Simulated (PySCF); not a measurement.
# A series of derivatives of C=C(F)C[SiH](C)[SiH3]

Parent skeleton `[CH2:1]=[C:2]([F:3])[CH2:4][SiH:5]([CH3:6])[SiH3:7]`; one hydrogen on atom 5 is replaced by X. Hydrogens on one atom are averaged.

Computational details: NMR shieldings at PBE0/pcSseg-1/GIAO, GFN2-xTB geometry, in PySCF 2.14 (rapidly exchanging positions averaged, non-relativistic Hamiltonian, single conformer, gas phase).

Referencing at the same level of theory: TMS for $^{13}$C, $^{29}$Si, $^{1}$H; $^{19}$F vs CFCl3.

Task: Give δ (ppm) for X = OCH3, CH2F, CH2CN, CHO, NHCH3, NH2, OH.

Result: 
```csv
X,SMILES,C1,C2,F3,C4,Si5,C6,Si7,H(C1),H(C4)
OCH3,C=C(F)C[Si@](C)([SiH3])OC,93.2,176.0,-84.0,29.8,19.5,2.3,-132.2,4.43,2.10
CH2F,C=C(F)C[Si@](C)([SiH3])CF,93.7,176.9,-88.4,25.3,-12.5,-3.3,-120.8,4.54,2.00
CH2CN,C=C(F)C[Si@](C)([SiH3])CC#N,94.4,175.5,-88.8,26.8,-9.6,-2.2,-114.2,4.57,2.18
CHO,C=C(F)C[Si@](C)([SiH3])C=O,93.4,177.2,-85.5,22.3,-25.8,-3.5,-118.7,4.49,1.98
NHCH3,C=C(F)C[Si@@](C)([SiH3])NC,92.5,177.9,-90.5,30.8,-8.7,-2.1,-116.8,4.45,1.82
NH2,C=C(F)C[Si@@](C)(N)[SiH3],92.7,176.7,-85.3,30.3,-3.3,0.9,-119.7,4.48,2.01
OH,C=C(F)C[Si@](C)(O)[SiH3],94.3,177.2,-91.6,29.4,10.7,1.8,-121.1,4.54,1.76
```

Task: Which position responds most, and to which substituents?

Result: Si5: from -25.8 ppm with CHO to 19.5 ppm with OCH3.

Unscaled 19F shifts against computed CFCl3 carry errors that often reach 10 to 50 ppm.

Cost: 7 timed runs behind this (PBE0/pcSseg-1 NMR shielding; inputs of 19 to 23 atoms) took 45 s to 2.2 min of wall time each (median 70 s), on one thread of Arm Neoverse N1 or Arm Neoverse V1. The hosts were shared with other jobs, which can slow a run.
